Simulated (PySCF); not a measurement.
A mixed set of molecules. Method: PySCF, TDDFT PBE0/def2-SVPD, vertical, gas phase, core orbitals frozen in the response. Geometries: GFN2-xTB; one conformer of each isolated species. Triplets are in the Tamm–Dancoff approximation. Ions are computed without counter-ions or solvent.

Problem. Rank by computed S1–T1 gap, lowest first.
A. `Clc1ccnn1C1CC1`
B. `C#C/C=C(\F)C#C`
C. `N#Cc1cc(F)on1`
D. `NC(=O)CC=O`
E. `C1CC1c1oc(nn1)C`
F. `C=C[C@@H]1OCO[C@@H](F)O1`
G. `CC#CC[Si+](C)CF`
H. `[C@]12(C[C@H]2C1)C(F)(F)F`

Solution. G (0.31 eV), D (0.62 eV), H (1.01 eV), E (1.31 eV), A (1.72 eV), C (1.97 eV), B (2.11 eV), F (2.55 eV).

```csv
SMILES,S1−T1 (eV),S1 (eV),T1 (eV),S1 mainly,T1 mainly,f(S1)
CC#CC[Si+](C)CF,0.31,2.54,2.23,H-1→L (51%),H→L (94%),0.006
NC(=O)CC=O,0.62,4.25,3.63,H-2→L (47%),H-2→L (48%),0.003
FC(F)(F)[C@]12C[C@H]1C2,1.01,7.61,6.60,H→L (98%),H→L+3 (73%),0.013
Cc1nnc(C2CC2)o1,1.31,5.71,4.39,H-1→L (99%),H→L (93%),0.000
Clc1ccnn1C1CC1,1.72,6.28,4.55,H-1→L (88%),H→L (92%),0.164
N#Cc1cc(F)on1,1.97,5.90,3.92,H→L (86%),H→L (84%),0.070
C#C/C=C(\F)C#C,2.11,4.86,2.74,H→L (93%),H→L (96%),0.595
C=C[C@@H]1OCO[C@@H](F)O1,2.55,7.04,4.48,H-1→L (93%),H→L (96%),0.002
```

H and L stand for HOMO and LUMO. For `CC#CC[Si+](C)CF`, `FC(F)(F)[C@]12C[C@H]1C2`, `Cc1nnc(C2CC2)o1`, `Clc1ccnn1C1CC1` and `C=C[C@@H]1OCO[C@@H](F)O1` the leading configurations of S1 and T1 differ. Singlets come from full response and triplets from the Tamm–Dancoff approximation.

Time and hardware: 8 timed runs behind this (TDDFT PBE0/def2-SVPD; inputs of 9 to 18 atoms) needed 16 s to 1.8 min of wall time each (median 46 s), on one thread of various Arm Neoverse and Intel Xeon processors (where recorded). Some hosts were shared, so the times are rough.
